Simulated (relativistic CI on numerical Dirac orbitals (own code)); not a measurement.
# Sensitivity of the levels of Ts28+ to α and to the nuclear radius

These numbers are calculated, not measured: Dirac-Coulomb-Breit CI, KLI orbitals optimised for each configuration, derivatives by finite differences, unscaled Slater integrals, QED left out (own radial code, finite nucleus).

Configuration list (outside the closed core [Xe] 4f14 5d10): 5f⁸6s²6p, 5f¹⁰6s. The list is cut by size and lacks configurations that can hold low levels.

With x = (α/α₀)² − 1 an excitation energy changes as ω = ω₀ + qx; K = 2q/ω₀ is the relative enhancement. Terms are leading LS components, so labels can repeat. The field-shift factor is F = δν/δ⟨r²⟩ for the transition from the lowest level.

Lowest level 5f⁸6s²6p ⁶F°11/2.

```
           Level  ω₀ (cm⁻¹)   q (cm⁻¹)       K  F (GHz/fm²)
   5f¹⁰6s ⁶I17/2      429.3  4.179e+06   19500       -23700
 5f⁸6s²6p ⁴D°7/2     8246.0      -1188  -0.288        -7.24
5f⁸6s²6p ⁴H°13/2     9550.3       9248    1.94        -27.7
 5f⁸6s²6p ⁴F°9/2    14793.1       4670   0.631        -22.8
   5f¹⁰6s ⁴I15/2    26797.2  4.202e+06     314       -23800
 5f⁸6s²6p ⁴P°3/2    30602.1       4859   0.318        -3.25
   5f¹⁰6s ⁴G11/2    31969.7  4.182e+06     262       -23700
 5f⁸6s²6p ²D°5/2    34340.3       7794   0.454        -11.1
    5f¹⁰6s ⁴P5/2    40713.3  4.185e+06     206       -23700
   5f¹⁰6s ⁴H13/2    47518.7  4.186e+06     176       -23700
    5f¹⁰6s ²G9/2    48785.5  4.197e+06     172       -23800
    5f¹⁰6s ²D3/2    48895.6  4.191e+06     171       -23800
    5f¹⁰6s ⁴F9/2    56751.7  4.187e+06     148       -23700
 5f⁸6s²6p ⁶F°9/2    57581.5      63930    2.22         92.5
 5f⁸6s²6p ⁴D°1/2    60523.4      24790   0.819         21.4
5f⁸6s²6p ⁶G°11/2    62454.3      57070    1.83         82.3
    5f¹⁰6s ⁴F9/2    63053.6  4.185e+06     133       -23700
   5f¹⁰6s ²H11/2    66187.7  4.205e+06     127       -23800
 5f⁸6s²6p ⁶D°5/2    69208.0      68300    1.97         79.9
    5f¹⁰6s ²G7/2    70780.2    4.2e+06     119       -23800
 5f⁸6s²6p ⁶F°7/2    72745.9      63260    1.74           81
    5f¹⁰6s ²F7/2    73591.9  4.198e+06     114       -23800
5f⁸6s²6p ⁶G°13/2    73949.6      61220    1.66         65.3
```

At this charge transitions that keep the count of f electrons are usually good to a few per cent. Terms inside the open d or f shell come out 10 to 20 % too wide with unscaled integrals. Levels that differ in their count of f electrons can be misplaced by several ten thousand cm⁻¹, since the correlation energy of f electrons is missing or only estimated; rates across such gaps can be off by orders of magnitude.
